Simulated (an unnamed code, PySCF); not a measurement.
Energy difference R1 → P1, each structure at its B3LYP-D3(BJ)/def2-TZVP stationary point, reached from a drawn start; harmonic modes at that level show minima.
R1, ClGe2H7O (SMILES Cl.[GeH3][O][GeH3]) (charge 0, multiplicity 1, Z-matrix in Å and degrees):
```
O
Ge 1 1.8006
Ge 1 1.8006 2 127.94
H 2 1.5305 1 104.81 3 179.91
H 3 1.5305 1 104.82 2 -179.96
H 3 1.5387 5 112.51 1 117.04
H 2 1.5387 4 112.51 1 -117.03
H 3 1.5387 5 112.52 6 125.93
H 2 1.5387 4 112.52 7 -125.94
H 1 1.7141 2 116.03 4 -0.28
Cl 10 1.3172 5 117.20 3 -179.83
```
P1, ClGe2H7O (SMILES [Cl][GeH3].[OH][GeH3]) (charge 0, multiplicity 1):
```tsv
atom	x (Å)	y (Å)	z (Å)
Ge	-1.0660	-1.6291	1.0346
H	-1.5012	-3.0515	1.4117
H	-1.1345	-1.3961	-0.4751
H	-1.7998	-0.5647	1.8489
Cl	1.0517	-1.5167	1.5976
Ge	0.7819	1.4541	-1.3354
H	-0.2510	2.2999	-2.0888
H	0.8772	0.0319	-1.9223
H	2.1708	2.1210	-1.3349
O	0.1417	1.3738	0.3402
H	0.7291	0.8774	0.9236
```

P less R. No zero-point or thermal terms; no spin–orbit coupling. One arrangement of each flexible species, with no search for the lowest. No counterpoise correction.

Cores are frozen in the correlated methods. In cc and def2 sets filled d and f shells under p-block atoms count as core.

Codes used: unnamed code; PySCF for the D3/D4 terms. No computed number here is a measurement.

Task: One of these levels gives -7.75 kcal/mol for the reaction energy. Which?
(A) MP2/def2-SVPD
(B) r2SCAN-D3(BJ)/def2-TZVPPD
(C) HF/def2-SVPD
(D) CAM-B3LYP-D4/def2-TZVPPD

Result: C, HF/def2-SVPD. The others give -7.03 (r2SCAN-D3(BJ)/def2-TZVPPD), -5.86 (CAM-B3LYP-D4/def2-TZVPPD), -3.33 (MP2/def2-SVPD)
